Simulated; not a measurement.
`N#[C][In]([C]#N)[C]#N`, charge 0, multiplicity 1.

Q: Give a relaxed structure at PBE0-D4/def2-TZVP. (Best estimate.)

A: The calculation gave: 
```xyz
7

N    -1.374    2.909   -0.331
C    -0.884    1.873   -0.213
In    0.001    0.000    0.000
C     2.066   -0.158    0.213
N     3.209   -0.245    0.329
C    -1.181   -1.715    0.001
N    -1.837   -2.663    0.001
```
Point group D3h.

Wall time of a run on this molecule: PBE0-D4/def2-TZVP vibrational analysis, 40 s. It ran on one NVIDIA H100 GPU, with 2 threads of AMD EPYC 7R13. Shared host and GPU; development build.
